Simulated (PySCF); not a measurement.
Dipole moment and polarisability of `O=[N+]([O-])c1ccccc1F`

C6H4FNO2.
Structure used (GFN2-xTB), in Å, numbered top down from 1:
```
atom  x, y, z in Å
O1     2.7867    1.1611   -0.4522
N2     2.3120    0.0846   -0.1612
O3     2.9450   -0.9164    0.0718
C4     0.8684    0.0175   -0.0715
C5     0.1606    1.2007    0.1185
C6    -1.2146    1.1803    0.2350
C7    -1.8976   -0.0248    0.1539
C8    -1.2095   -1.2071   -0.0508
C9     0.1718   -1.1871   -0.1595
F10    0.8067   -2.3373   -0.3853
H11    0.7175    2.1238    0.1732
H12   -1.7534    2.1012    0.3897
H13   -2.9724   -0.0444    0.2458
H14   -1.7218   -2.1526   -0.1296
```

Level: PBE0/def2-SVPD (PySCF), static field, nuclei fixed, core orbitals frozen in the response. The polarisability tensor in these axes (au):

```
x   111.47  -0.04  -4.58
y    -0.04  94.66   1.44
z    -4.58   1.44  49.17
```

Problem. What are the eigenvalues, a third of the trace, and Δα (Δα² = ½Σ(αi − αj)² over the three pairs)?

Solution. Principal values 48.79, 94.70 and 111.81 au; mean 85.10 au = 12.61 Å³ = 14.03 × 10⁻⁴⁰ C²·m²/J; Δα = 56.45 au (66 % of the mean).

Problem. What is the dipole moment, and where does it point?

Solution. (-5.25, 0.89, 0.52) D, 5.35 D in size, pointing from the negative to the positive side. Measured along this direction, the outermost atoms are O3 at the negative end and H13 at the positive end.

Problem. Find the Langevin capture rate constant for H3+ (3.023 u) meeting this molecule (141.023 u), k = 2.342 × 10⁻⁹ cm³/s × √(α in Å³ / reduced mass in u).

Solution. The reduced mass is 2.96 u, so k = 4.83 × 10⁻⁹ cm³/s. The formula leaves out the permanent dipole, which adds to the capture rate.

Problem. What depolarisation ratio follows for Rayleigh scattering of linearly polarised light, taking the static tensor?

Solution. ρ = 3Δα²/(45ᾱ² + 4Δα²) = 9558.8/(325875 + 12745.1) = 0.0282.

Problem. How large is μ²/3kT at 400 K beside α?

Solution. In Gaussian units μ²/3kT = 172.84 Å³ against 12.61 Å³, a ratio of 13.71; the Debye molar polarisation (4π/3)N_A(α + μ²/3kT) is 467.8 cm³/mol, leaving out the vibrational part.

Problem. Give the eigenvalues of the traceless quadrupole moment Θ = ½Σq(3rr − r²1), origin at the centre of nuclear charge.

Solution. -2.11, -1.48, 3.59 D·Å. The values depend on the origin, since the dipole doesn't vanish. The electronic extent ⟨r²⟩ about the same centre is 1271 bohr², a root-mean-square distance of 2.22 Å for the 72 electrons.

Problem. What would n − 1 = 2πNα be for an ideal gas of these molecules at 400 K and 1 atm, electronic part alone?

Solution. N = p/kT = 1.8347 × 10¹⁹ cm⁻³, so n − 1 = 2π × N × 12.61 × 10⁻²⁴ cm³ = 1454 × 10⁻⁶ at long wavelengths.

Geometry: GFN2-xTB; no solvent, vibrations or thermal averaging.

The TDDFT PBE0/def2-SVPD run behind this (14 atoms in its input) took 51 s (wall time) on one thread (processor not recorded).
